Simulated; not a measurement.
Results of a calculation; reference values are marked as such.
Species: H. Configuration: 1s1.

Level of theory: non-relativistic Kohn-Sham, B86b exchange with PBE correlation, spin-polarised, spherical densities, point nucleus; open shells are filled with parallel spins first (a radial shooting solver on a logarithmic mesh with Libxc functionals).

Energy parts (hartree):
total: -0.50292
kinetic: 0.49774
electron-nucleus: -0.99712
Hartree: 0.30777
exchange-correlation: -0.31131

Orbitals (lengths in bohr, moments of r in powers of bohr; r(max) is where P^2 peaks; r(90%) holds 90 % of the orbital's charge):
| orbital | occ. | eigenvalue (hartree) | r(max) | r(90%) | <1/r> |
|---|---|---|---|---|---|
| 1s up | 1 | -0.28108 | 0.9800 | 2.77 | 0.9971 |

The highest occupied level is 1s up at -7.649 eV. Virial ratio -V/T = 2.01042. For comparison, the ionisation energy in NIST's Atomic Spectra Database is 13.598 eV (theoretical). In exact Kohn-Sham theory the highest level is minus the ionisation energy, but local and semilocal functionals leave it too shallow, through self-interaction and a potential that decays too fast; potentials with the right tail come closer. The spin density at the nucleus is 0.3318 e/bohr^3 (1s 0.3318), a Fermi contact field of 17.4 T. The electron density at the nucleus is 0.3318 e/bohr^3. Summed over all electrons, <r^2> = 3.214 bohr^2, which gives a Langevin (diamagnetic) susceptibility term of -2.55 x 10^-6 cm^3/mol. The density falls to 0.001 e/bohr^3 at r = 2.91 bohr. Spin moment in Bohr magnetons: 1.

Timing: the run behind this needed 0.04 s of wall time on one thread (processor not recorded).
